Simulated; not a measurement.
Program: an electronic-structure code.

Input:

```yaml
crystal:
  periodic: [false, false, false]
  atoms:
    - { symbol: "N", position_ang: [-1.255489, 1.490254, 0.329409] }
    - { symbol: C, position_ang: [0.012653, 1.315139, 0.158652] }
    - { symbol: Al, position_ang: [0.812049, -0.481812, -0.156879] }
    - { symbol: O, position_ang: [-0.450884, -1.654035, -0.127447] }
    - { symbol: H, position_ang: [-1.748481, 0.574488, 0.276519] }
    - { symbol: H, position_ang: [0.626612, 2.249472, 0.198407] }
    - { symbol: H, position_ang: [2.337797, -0.886308, -0.419052] }
    - { symbol: H, position_ang: [-0.334258, -2.607198, -0.259608] }
basis:
  gaussian: { orbitals: def2-SVP }
hamiltonian:
  xc: pbe
neb:
  order_check: false
  images: 7
  f_tol: 0.05
  max_iterations: 8
  initial_path: idpp
  spring: 0.5
  final_atoms:
    - { symbol: "N", position_ang: [-1.255489, 1.490254, 0.329409] }
    - { symbol: C, position_ang: [0.012653, 1.315139, 0.158652] }
    - { symbol: Al, position_ang: [0.812049, -0.481812, -0.156879] }
    - { symbol: O, position_ang: [-0.450884, -1.654035, -0.127447] }
    - { symbol: H, position_ang: [-1.748481, 0.574488, 0.276519] }
    - { symbol: H, position_ang: [0.626612, 2.249472, 0.198407] }
    - { symbol: H, position_ang: [2.337797, -0.886308, -0.419052] }
    - { symbol: H, position_ang: [-0.334258, -2.607198, -0.259608] }
```

Run as:

```bash
$ dft run input.yaml --threads 1 --pin off --max-ram 2048MiB --backend cpu --events-out ev --progress --plain --runs-dir out
```

Task: What does the program answer?

Result: The input was rejected before any iteration.

```
Error: invalid value for `neb.final_atoms`: is identical to crystal.atoms — the two endpoints must differ for a path to exist
```

Run time: the PBE/def2-SVP path search behind this (8 atoms in its input) lasted 0.03 s of wall time on one thread of Arm Neoverse V1. The host was shared with other jobs. The program was a development build.
